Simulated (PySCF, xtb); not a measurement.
C4H10Si2, SMILES C=C[SiH2]/C=C/[SiH3].

GFN2-xTB (xtb 6.7.1) at its own geometry gives an orbital gap of 3.49 eV and a dipole moment of 0.23 D.

Coordinates come from a B3LYP-D3(BJ)/def2-SVP optimisation. The structure was generated by enumeration; whether it is a known compound was not checked. Other conformers were not sampled.

### Question
What does r2SCAN/def2-TZVP run with PySCF give? (Estimate from the structure and the level; the computed values follow.)

### Answer
gap 5.03 eV (levels -6.92 and -1.89 eV), dipole 0.80 D.
